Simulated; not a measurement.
Results at the PBE0-D4/def2-TZVP geometry: HOMO–LUMO gap (PBE/def2-TZVPP) 3.72 eV; HOMO energy (ωB97M-V/def2-TZVPP) -8.41 eV; size of the dipole moment (PBE/def2-TZVPP) 1.52 D.

Each molecule was computed in one conformer, which needn't be the lowest.

Problem. Which molecule gave them?
A. `C[N](C)[Ti]1234([OH])([N](C)C)[C@H]5[C@@H]1[C@@H]2[C@@H]3[C@H]54`
B. `C[O][Zr]1234([CH3])([N](C)C)[C@@H]5[C@H]1[C@H]2[C@@]3([SiH3])[C@@H]54`
C. `CC[C@@]12[C@H]3[C@H]4[C@H]5[C@@H]1[Ti]4532([OH])([F])[F]`
D. `C[N](C)[Hf]1234([CH3])([CH3])[C@H]5[C@@H]1[C@@H]2[C@@H]3[C@H]54`

Solution. D. The others give `C[O][Zr]1234([CH3])([N](C)C)[C@@H]5[C@H]1[C@H]2[C@@]3([SiH3])[C@@H]54`: 3.56, -8.31, 1.03; `C[N](C)[Ti]1234([OH])([N](C)C)[C@H]5[C@@H]1[C@@H]2[C@@H]3[C@H]54`: 2.86, -7.99, 1.73; `CC[C@@]12[C@H]3[C@H]4[C@H]5[C@@H]1[Ti]4532([OH])([F])[F]`: 3.41, -9.38, 1.69.

Wall-clock times of runs on species here: PBE0-D4/def2-TZVP relaxation (4 runs), 58 s to 2.1 min each. They ran on one NVIDIA H100 GPU, with 4 to 11 threads of AMD EPYC 7R13. Shared hosts and GPUs; development build.
